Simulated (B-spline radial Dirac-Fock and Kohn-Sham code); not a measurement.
## K-line shifts caused by a second vacancy in Bh⁷⁵⁺

System: bohrium as Bh⁷⁵⁺ in the configuration [Ar] 3d10 4s2 4p2 (predicted ground configuration).

The run's input, task.json:

```json
{"items": [{
  "Z": 107,
  "q": 75,
  "cfg": [[1, 0, 2], [2, 0, 2], [2, 1, 6], [3, 0, 2], [3, 1, 6], [3, 2, 10], [4, 0, 2], [4, 1, 2]],
  "A": 270,
  "rrms": 5.9733,
  "do": ["binding", "quiet", "double"]
}]}
```

Command: `python xray_run.py task.json out`

Model: Dirac-Fock (average of configuration) total-energy differences with a finite nucleus, the Breit interaction including its frequency dependence, and self-energy and vacuum-polarisation corrections. Program: a B-spline atomic structure program. Each two-hole energy is an average over J within one jj subconfiguration, not an observable level; in light atoms, where LS coupling holds, the j-resolved values are not observed lines, and for a K spectator the Kα1 hypersatellite is nearly forbidden. Electron correlation is not included.

Lines without a spectator: Kα2 (K-L2) 136182.3 eV, Kα1 (K-L3) 144502.5 eV, Kβ3 (K-M2) 160668.4 eV, Kβ1 (K-M3) 162758.3 eV. Shifts in eV with one spectator hole (a dash: not computed, or left out as unreliable):

| spectator hole | Kα2 | Kα1 | Kβ3 | Kβ1 |
| --- | --- | --- | --- | --- |
| K (1s) | +1885.4 | +2236.7 | +2518.3 | +2607.5 |
| L2 (2p1/2) | +298.8 | +472.5 | – | +747.5 |
| L3 (2p3/2) | +121.2 | +171.5 | +373.0 | – |
| M2 (3p1/2) | – | +91.4 | +142.8 | +174.6 |
| M3 (3p3/2) | +25.37 | – | +85.5 | +96.2 |
| M4 (3d3/2) | +7.37 | +8.71 | – | – |
| M5 (3d5/2) | +0.55 | +9.63 | – | – |
